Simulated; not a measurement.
Fr VII, 81 electrons, occupied as [Hg] 6p1.

All-electron calculation, scalar-relativistic Kohn-Sham, exchange-only LDA, spin-polarised, spherical densities, finite nucleus; open shells are filled with parallel spins first (spin-orbit coupling, left out, can overturn this in heavy ions); Fermi nuclear charge, rms radius 5.6951 fm. Program: a radial shooting solver on a logarithmic mesh with Libxc functionals.

Energy parts (eV):
total: -659033.86
kinetic: 758092.20
electron-nucleus: -1650001.12
Hartree: 243872.77
exchange: -10997.71

Orbitals (lengths in bohr, moments of r in powers of bohr; r(90%) holds 90 % of the orbital's charge):
| orbital | occ. | eigenvalue (eV) | <r^2> | r(90%) |
|---|---|---|---|---|
| 1s up | 1 | -101298.2 | 0.0003060 | 0.0273 |
| 1s down | 1 | -101298.2 | 0.0003060 | 0.0273 |
| 2s up | 1 | -18589.15 | 0.004605 | 0.0970 |
| 2s down | 1 | -18589.13 | 0.004605 | 0.0970 |
| 2p up | 3 | -15738.65 | 0.004007 | 0.0935 |
| 2p down | 3 | -15738.62 | 0.004007 | 0.0935 |
| 3s up | 1 | -4635.314 | 0.02953 | 0.236 |
| 3s down | 1 | -4635.289 | 0.02953 | 0.236 |
| 3p up | 3 | -3831.566 | 0.03105 | 0.245 |
| 3p down | 3 | -3831.538 | 0.03105 | 0.245 |
| 3d up | 5 | -3070.433 | 0.02576 | 0.230 |
| 3d down | 5 | -3070.408 | 0.02576 | 0.230 |
| 4s up | 1 | -1170.808 | 0.1386 | 0.502 |
| 4s down | 1 | -1170.768 | 0.1386 | 0.502 |
| 4p up | 3 | -907.5223 | 0.1600 | 0.543 |
| 4p down | 3 | -907.4785 | 0.1600 | 0.543 |
| 4d up | 5 | -621.5290 | 0.1766 | 0.581 |
| 4d down | 5 | -621.4810 | 0.1766 | 0.581 |
| 4f up | 7 | -310.8548 | 0.1862 | 0.621 |
| 4f down | 7 | -310.8039 | 0.1862 | 0.621 |
| 5s up | 1 | -287.5359 | 0.6266 | 1.06 |
| 5s down | 1 | -287.4233 | 0.6264 | 1.06 |
| 5p up | 3 | -209.2284 | 0.8021 | 1.21 |
| 5p down | 3 | -209.0897 | 0.8008 | 1.21 |
| 5d up | 5 | -122.7659 | 1.185 | 1.50 |
| 5d down | 5 | -122.4794 | 1.177 | 1.49 |
| 6s up | 1 | -89.4139 | 2.959 | 2.29 |
| 6s down | 1 | -88.2217 | 2.929 | 2.28 |
| 6p up | 1 | -69.3306 | 4.031 | 2.68 |
| 6p down | 0 | -67.8715 | 4.009 | 2.68 |

The highest occupied level is 6p up at -69.331 eV. Summed over all electrons, <r^2> = 33.94 bohr^2, which gives a Langevin (diamagnetic) susceptibility term of -26.9 x 10^-6 cm^3/mol. The density falls to 0.001 e/bohr^3 at r = 3.16 bohr. The electron density at the nucleus is 4.44e+06 e/bohr^3 (large components only). Spin moment in Bohr magnetons: 1. The spin density at the nucleus is -17.86 e/bohr^3 (1s -0.91, 2s 0.25, 3s 0.19, 4s -0.08, 5s -0.53, 6s -16.79).

Run time: the calculation behind this needed 1.9 s of wall time on one thread (processor not recorded).
